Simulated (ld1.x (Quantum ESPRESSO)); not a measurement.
**Pseudopotential generation for Rn: ultrasoft, PBEsol, fully relativistic.**

```
Element                 : radon
Generator               : ld1.x (Quantum ESPRESSO) 7.5
Type                    : ultrasoft
Functional              : PBEsol
Relativity              : fully relativistic
Frozen core             : [Xe] 4f14
Valence charge          : 18
Reference configuration : 5d10 6s2 6p4 (charge +2)
Partial waves           : 6s (bound): rcut 1.65, rcutus 1.95 bohr; 6s channel at -2.3 Ry: rcut 1.65, rcutus 1.95 bohr; 6p (bound): rcut 1.60, rcutus 1.85 bohr; 6p channel at -0.1 Ry: rcut 1.60, rcutus 1.85 bohr; 5d (bound): rcut 1.55, rcutus 1.65 bohr; 5d channel at -4.4 Ry: rcut 1.55, rcutus 1.65 bohr
Local potential         : all-electron potential smoothed inside 1.55 bohr (lloc = -1)
Core correction         : none
Augmentation charge     : PSQ, radius 1.15 bohr
```

Open shells are filled in proportion to 2j + 1 (rel_dist='average').

(1) Does this generation succeed?

## Answers

(1) No. ld1.x (Quantum ESPRESSO) 7.5 stopped with "compute_chi: chi too large beyond r_c": the function χ = (ε − T − V_loc)φ does not vanish beyond the cutoff radius.

The calculation behind this lasted 0.17 s of wall time on one thread (processor not recorded).
